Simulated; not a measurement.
Values are calculated unless marked as measured or tabulated.
Species: At4+. Configuration: [Hg] 6p1.

Level of theory: Dirac Kohn-Sham, LDA (Slater exchange, Perdew-Wang correlation), spin-unpolarised, spherical densities, finite nucleus; open shells fill j = l - 1/2 first; Fermi nuclear charge, rms radius 5.5391 fm (a radial shooting solver on a logarithmic mesh with Libxc functionals).

Energy parts (hartree):
part                       energy
total                 -22904.0921
kinetic                26994.9852
electron-nucleus      -58127.3265
Hartree                 8630.3776
exchange-correlation    -402.1285

Orbitals (lengths in bohr, moments of r in powers of bohr; r(90%) holds 90 % of the orbital's charge):
orbital  occ.  eigenvalue (hartree)  r(90%)  small-component weight
1s1/2       2             -3514.727  0.0281                1.06e-01
2s1/2       2             -637.9682   0.100                2.46e-02
2p1/2       2             -614.1032  0.0872                2.47e-02
2p3/2       4             -518.6650  0.0995                2.15e-02
3s1/2       2             -156.7920   0.244                8.33e-03
3p1/2       2             -145.8732   0.235                8.29e-03
3p3/2       4             -124.3633   0.259                7.35e-03
3d3/2       4             -106.3867   0.233                7.24e-03
3d5/2       6             -101.8590   0.240                7.00e-03
4s1/2       2             -38.07119   0.521                2.92e-03
4p1/2       2             -33.26605   0.528                2.83e-03
4p3/2       4             -27.88432   0.577                2.46e-03
4d3/2       4             -20.04409   0.595                2.26e-03
4d5/2       6             -19.04006   0.611                2.17e-03
4f5/2       6              -8.81110   0.653                1.81e-03
4f7/2       8              -8.57214   0.662                1.78e-03
5s1/2       2              -8.36511    1.12                8.42e-04
5p1/2       2              -6.63821    1.19                7.54e-04
5p3/2       4              -5.52970    1.32                6.35e-04
5d3/2       4              -3.06015    1.61                4.50e-04
5d5/2       6              -2.91253    1.67                4.25e-04
6s1/2       2              -2.12680    2.57                1.81e-04
6p1/2       1              -1.67649    2.90                1.44e-04
6p3/2       0              -1.50325    3.16                1.24e-04

The highest occupied level is 6p1/2 at -45.620 eV. The electron density at the nucleus is 3.489e+06 e/bohr^3. Summed over all electrons, <r^2> = 39.52 bohr^2, which gives a Langevin (diamagnetic) susceptibility term of -31.3 x 10^-6 cm^3/mol.

Timing: the run behind this needed 0.16 s on one thread (processor not recorded).
